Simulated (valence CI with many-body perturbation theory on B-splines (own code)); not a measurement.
**Level structure of Ac76+**

Computed by relativistic CI+MBPT: three valence electrons over a frozen Dirac-Fock core [Ne], a basis of 11 s, 11 p, 10 d, 8 f, 5 g, 2 h functions for each j, with the one-electron correlation potential Σ1, the two-electron term Σ2, the three-electron term Σ3, Breit, model QED; selected CI, second order for the rest, scaled by the run's own slope (own B-spline code, finite nucleus).

The last digits are not significant, and no measured levels were compared; by estimate large intervals hold to a few tenths of a per cent, small ones and those within an open d or f shell to about a per cent.

Levels 1 to 45 of 156, with energies above the lowest level, (3s^2 3p1/2) J=1/2. "Leading %" is the weight of the configuration and term that name the level; weights of strongly mixed levels are sums over their largest components and can fall short. In the jj column 3d3/2^4 stands for four electrons in 3d with j = 3/2. Lifetimes count E1, E2, E3, M1 and M2 decay at the calculated energies, and are blank where another channel may lead or the interval is too uncertain; long ones can be off by a factor of two.

```
No.  Configuration  Term    J  E (× 10³ cm⁻¹)  Leading %  Lifetime                 Leading jj
  1         3s2 3p   2P°  1/2            0.00        100                   3s^2 3p1/2 (100 %)
  2         3s 3p2    4P  1/2          1847.8         49   15.0 ps         3s 3p1/2^2 (100 %)
  3         3s2 3p   2P°  3/2          7203.6         99    136 ps          3s^2 3p3/2 (99 %)
  4         3s 3p2    4P  3/2          8725.3         87   11.4 ps      3s 3p1/2 3p3/2 (99 %)
  5         3s 3p2    2D  5/2          8917.2         64   39.3 ps      3s 3p1/2 3p3/2 (99 %)
  6         3s 3p2    2D  3/2          9100.1         41    337 fs      3s 3p1/2 3p3/2 (73 %)
  7         3s 3p2    2P  1/2          9228.2         68   65.7 fs     3s 3p1/2 3p3/2 (100 %)
  8         3s2 3d    2D  3/2          9624.7         72   48.0 fs          3s^2 3d3/2 (72 %)
  9       3s 3p 3d   4F°  3/2           10842         54   3.47 ps      3s 3p1/2 3d3/2 (80 %)
 10            3p3   2P°  3/2           11000         29    485 fs       3p1/2^2 3p3/2 (60 %)
 11         3s2 3d    2D  5/2           11053         98   1.37 ps          3s^2 3d5/2 (98 %)
 12       3s 3p 3d   4F°  5/2           11062         38   22.0 ps      3s 3p1/2 3d3/2 (99 %)
 13       3s 3p 3d   4D°  1/2           11345         54   85.4 fs     3s 3p1/2 3d3/2 (100 %)
 14       3s 3p 3d   4D°  3/2           11454         26   49.8 fs      3s 3p1/2 3d3/2 (80 %)
 15       3s 3p 3d   4P°  5/2           12612         38   1.43 ps     3s 3p1/2 3d5/2 (100 %)
 16       3s 3p 3d   2F°  7/2           12771         39   1.71 ps     3s 3p1/2 3d5/2 (100 %)
 17       3s 3p 3d   2F°  5/2           12873         50   1.54 ps      3s 3p1/2 3d5/2 (99 %)
 18       3s 3p 3d   2P°  3/2           12909         38    674 fs      3s 3p1/2 3d5/2 (96 %)
 19         3p2 3d    2D  3/2           13098         43   4.26 ps       3p1/2^2 3d3/2 (99 %)
 20         3p2 3d    2D  5/2           14817         36   1.34 ps       3p1/2^2 3d5/2 (99 %)
 21         3s 3p2    4P  5/2           16040         64    274 fs         3s 3p3/2^2 (100 %)
 22         3s 3p2    2S  1/2           16428         67   90.5 fs          3s 3p3/2^2 (99 %)
 23         3s 3p2    2P  3/2           16500         58   44.5 fs          3s 3p3/2^2 (99 %)
 24            3p3   2D°  5/2           18008         55    185 fs       3p1/2 3p3/2^2 (55 %)
 25            3p3   4S°  3/2           18090         47   66.8 fs       3p1/2 3p3/2^2 (85 %)
 26            3p3   2P°  1/2           18247         43   88.5 fs      3s 3p3/2 3d3/2 (56 %)
 27       3s 3p 3d   4D°  3/2           18273         42   71.7 fs      3s 3p3/2 3d3/2 (91 %)
 28       3s 3p 3d   4P°  1/2           18305         39   95.8 fs      3s 3p3/2 3d3/2 (63 %)
 29       3s 3p 3d   2F°  7/2           18342         45    119 fs      3s 3p3/2 3d3/2 (98 %)
 30            3p3   2D°  5/2           18354         29   57.4 fs      3s 3p3/2 3d3/2 (69 %)
 31       3s 3p 3d   2D°  3/2           18653         57   40.4 fs      3s 3p3/2 3d3/2 (92 %)
 32       3s 3p 3d   2F°  5/2           18763         59   34.5 fs      3s 3p3/2 3d3/2 (86 %)
 33       3s 3p 3d   2P°  1/2           18839         56   31.6 fs      3s 3p3/2 3d3/2 (80 %)
 34       3s 3p 3d   4F°  9/2           19607        100    302 ps     3s 3p3/2 3d5/2 (100 %)
 35       3s 3p 3d   2D°  5/2           19832         45    351 fs      3s 3p3/2 3d5/2 (99 %)
 36       3s 3p 3d   2F°  7/2           19909         46    717 fs      3s 3p3/2 3d5/2 (98 %)
 37       3s 3p 3d   2D°  3/2           19956         44    410 fs      3s 3p3/2 3d5/2 (97 %)
 38         3p2 3d    2F  5/2           20014         46    176 fs   3p1/2 3p3/2 3d3/2 (89 %)
 39         3p2 3d    4F  3/2           20103         41    101 fs   3p1/2 3p3/2 3d3/2 (98 %)
 40       3s 3p 3d   2F°  7/2           20120         70   73.4 fs     3s 3p3/2 3d5/2 (100 %)
 41         3p2 3d    4D  1/2           20134         80   87.7 fs  3p1/2 3p3/2 3d3/2 (100 %)
 42         3p2 3d    2G  7/2           20187         56    102 fs   3p1/2 3p3/2 3d3/2 (98 %)
 43       3s 3p 3d   2P°  1/2           20197         82    599 fs      3s 3p3/2 3d5/2 (97 %)
 44       3s 3p 3d   2P°  3/2           20317         73   67.3 fs      3s 3p3/2 3d5/2 (99 %)
 45       3s 3p 3d   2D°  5/2           20335         61   69.7 fs      3s 3p3/2 3d5/2 (97 %)
```

The ionisation energy to 3s2 1S_0 of the next ion comes out as 10666 eV (NIST: 10660 ± 110 eV (theoretical)). All 156 levels together are meant to be complete up to 42042 × 10³ cm⁻¹.

Time and hardware: the run behind this needed 70 s of wall time on one thread of Intel Xeon Platinum 8488C (Sapphire Rapids). The host was shared, so the time is rough.
